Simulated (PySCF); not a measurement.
**Pa⁶⁵⁺: ionisation energy**

Pa⁶⁵⁺ [Ar] 3d8 [3d3/2^4 3d5/2^4, M_J = 4] → Pa⁶⁶⁺ [Ar] 3d7 [3d3/2^4 3d5/2^3, M_J = 9/2], as a difference of total energies. Computed with PySCF 2.14 in an even-tempered Gaussian basis (15 s from 22 bohr⁻², ratio 2.8; 13 p from 29 bohr⁻², ratio 2.8; 8 d from 29 bohr⁻², ratio 2.8; 3 f from 100 bohr⁻², ratio 3), with the two-component X2C-1e Hamiltonian. Correlated levels: [Ne] frozen; the 72 highest virtual spinors dropped. "Screened" scales the spin-orbit matrix elements by Boettger's factors to mimic the two-electron term; Breit and QED terms are absent.

```tsv
method	ionisation energy (eV)
GHF (spin-free)	7587.5
GMP2 (spin-free)	7588.7
GHF (screened spin-orbit)	7515.5
GMP2 (screened spin-orbit)	7516.6
```

Breit and QED terms and the two-electron picture change are absent.

The spin-free rows relax to the high-spin LS determinant and lack the spin-orbit shift.

The labels give the starting determinants; with spin-orbit coupling the two ends relaxed to ⟨J²⟩ = 20.00, ⟨L²⟩ = 13.46, ⟨S²⟩ = 1.83 and ⟨J²⟩ = 24.75, ⟨L²⟩ = 16.62, ⟨S²⟩ = 2.49.

For comparison: 7510 ± 30 eV (theoretical estimate listed by NIST; NIST Atomic Spectra Database, ionization energies).
